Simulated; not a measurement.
Reactions of C$_{2}$H$_{7}$BrSi, SMILES `C[SiH](C)Br`.

Computed with an electronic-structure code on PBE0-D4/def2-TZVP structures; ΔE is electronic, products minus reactants. CCSD(T)/CBS is the MP2 limit (def2-TZVPP, def2-QZVPP) plus CCSD(T) − MP2 in def2-TZVPP, frozen cores. This one scheme is used for every species. Functionals use def2-TZVPP. Elements past krypton have def2 core potentials. For Br, Ge, I, In outer-core shells are correlated without core-valence functions, which leaves a few kJ/mol of doubt a bond. Scalar relativity is left out up to krypton. Each species was taken in one conformer, which may not be the lowest. Close contacts that the SMILES don't draw, and that count in the energies: Br···B 2.32 Å in `BCBr`.

```csv
reaction,CCSD(T)/CBS(def2) (kcal/mol)
`C[SiH](C)Br` + `BN` → `BN[SiH](C)C` + HBr,?
`C[SiH](C)Br` + `C[NH][InH2]` → `C[N](C)[InH2]` + `C[SiH2]Br`,18.1
`C[SiH](C)Br` + `COC(F)CCl` → `C[Si](C)(F)Br` + `COCCCl`,-44.7
`C[SiH](C)Br` + GeH₄ → `C[SiH](C)[GeH3]` + HBr,?
`C[SiH](C)Br` + `[CH3][Al]([F])[SH]` → `C[S][Al]([CH3])[F]` + `C[SiH2]Br`,17.5
`C[SiH](C)Br` + `[OH][Ge][SH]` → `C[O][Ge][SH]` + `C[SiH2]Br`,26.7
`C[SiH](C)Br` + `[Cl][Ge][Cl]` → `C[SiH](Cl)Br` + `[CH3][Ge][Cl]`,9.6
`C[SiH](C)Br` + `BCBr` → `B[SiH](C)C` + `BrCBr`,?
`C[SiH](C)Br` + HI → `C[SiH](C)I` + HBr,1.8
`C[SiH](C)Br` + `C=C[Si](N)(O)Cl` → `C=C[Si](N)(Cl)OC` + `C[SiH2]Br`,24.9
```

(1) Fill in the missing values. (Best estimate.)

Largest T1 diagnostic: 0.017, for `C[N](C)[InH2]`.

## Answers

(1) The calculation gave: `C[SiH](C)Br` + `BN` → `BN[SiH](C)C` + HBr: +14.3 kcal/mol; `C[SiH](C)Br` + GeH₄ → `C[SiH](C)[GeH3]` + HBr: +22.2 kcal/mol; `C[SiH](C)Br` + `BCBr` → `B[SiH](C)C` + `BrCBr`: +54.7 kcal/mol.

Wall times of runs on species here (2 to 15 atoms): PBE0-D4/def2-TZVPP single point (26 runs), 0.35 to 7 s each on 2 to 4 threads, plus one NVIDIA H100 GPU for 3 of the runs; PBE0-D4/def2-TZVP vibrational analysis (19 runs), 3.5 s to 3.4 min each on 2 to 4 threads. They ran on various AMD EPYC, Arm Neoverse and Intel Xeon processors (where recorded). Some hosts and some GPUs were shared with other jobs. The program was a development build.
